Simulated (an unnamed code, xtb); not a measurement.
**Isomers of CH4SeSi2 in order of energy**

6 gas-phase structures of CH4SeSi2, found in a search over its isomers (lower ones may exist). Each was relaxed with GFN2-xTB; where two conformers were screened, the lower at r2SCAN-D4/def2-SVP is listed:

A. `[SiH3]C=[Si]=[Se]`, a singlet
B. a singlet given by its coordinates
C. `[SiH2]=C[SiH]=[Se]`, a singlet
D. `[Se]=[Si]1C[SiH2]1`, a singlet
E. a singlet given by its coordinates
F. `C=[SiH][SiH]=[Se]`, a singlet

E (Å):

```yaml
atoms:
  - { symbol: C, position_ang: [0.5744, 0.3122, 1.8471] }
  - { symbol: Se, position_ang: [2.5347, 0.6810, -0.4233] }
  - { symbol: Si, position_ang: [2.0127, 1.3606, 1.6614] }
  - { symbol: Si, position_ang: [0.5270, -0.5891, 0.2171] }
  - { symbol: H, position_ang: [-0.0993, 0.2164, 2.6813] }
  - { symbol: H, position_ang: [2.8262, 2.3649, 2.3234] }
  - { symbol: H, position_ang: [0.9254, -1.9929, 0.0948] }
  - { symbol: H, position_ang: [-0.4521, -0.2668, -0.8226] }
```

Close contacts (Å): C1–Si3 1.79, C1–Si4 1.86, Se2–Si3 2.25, Se2–Si4 2.46, C1–H5 1.08, Si3–H6 1.45, Si4–H7 1.46, Si4–H8 1.46.

B (Å):

```yaml
atoms:
  - { symbol: C, position_ang: [1.5654, -0.8514, 0.1442] }
  - { symbol: Se, position_ang: [0.6300, 1.1437, 3.6162] }
  - { symbol: Si, position_ang: [2.4734, 0.6307, 0.9918] }
  - { symbol: Si, position_ang: [0.6358, 1.8472, 1.5828] }
  - { symbol: H, position_ang: [0.7996, -1.2639, 0.7996] }
  - { symbol: H, position_ang: [1.0868, -0.5552, -0.7890] }
  - { symbol: H, position_ang: [2.2612, -1.6556, -0.0892] }
  - { symbol: H, position_ang: [-0.5389, 2.6860, 1.2909] }
```

Close contacts (Å): C1–Si3 1.93, Se2–Si4 2.15, Si3–Si4 2.28, C1–H5 1.09, C1–H6 1.09, C1–H7 1.09, Si4–H8 1.47.

Problem. Estimate their order in r2SCAN-D4/def2-SVP energy at these geometries, lowest first.

Solution. Calculated order at r2SCAN-D4/def2-SVP: E (0.0), D (8.9), C (10.4), A (16.1), B (16.4), F (17.9) kcal/mol. Less than 1 kcal/mol parts A and B, so the order within that pair means little.

Energies above the lowest of each column, in kcal/mol; the last columns are at B3LYP/6-31G* geometries and were run for some of them only (a dash: not run or not comparable):

| structure | GFN2-xTB | HF/STO-3G | r2SCAN-D4/def2-SVP | B3LYP/6-31G* |
| --- | --- | --- | --- | --- |
| E | 5.1 | 0.0 | 0.0 | 0.0 |
| D | 12.8 | 12.6 | 8.9 | 13.1 |
| C | 0.0 | 27.2 | 10.4 | 13.5 |
| A | 2.5 | 31.4 | 16.1 | – |
| B | 0.3 | 11.5 | 16.4 | – |
| F | 13.8 | 33.0 | 17.9 | – |

B3LYP/6-31G* puts E lowest of those it was run on; GFN2-xTB picks C. Some further structures that were screened fall inside this span and aren't listed. Flexible structures stand in one conformer each, not always the lowest. Frequencies (B3LYP/6-31G*) were run for E alone.

Over these structures GFN2-xTB departs from r2SCAN-D4/def2-SVP by 7.5 kcal/mol on average once a common shift is removed. The r2SCAN-D4/def2-SVP energy: about 2.6 s on a shared host (unnamed code, xtb 6.7.1 (Pople sets with spherical d functions)).

Hardware for the timed runs behind this: one thread of Intel Xeon Platinum 8375C (Ice Lake). The machines were shared with other jobs.
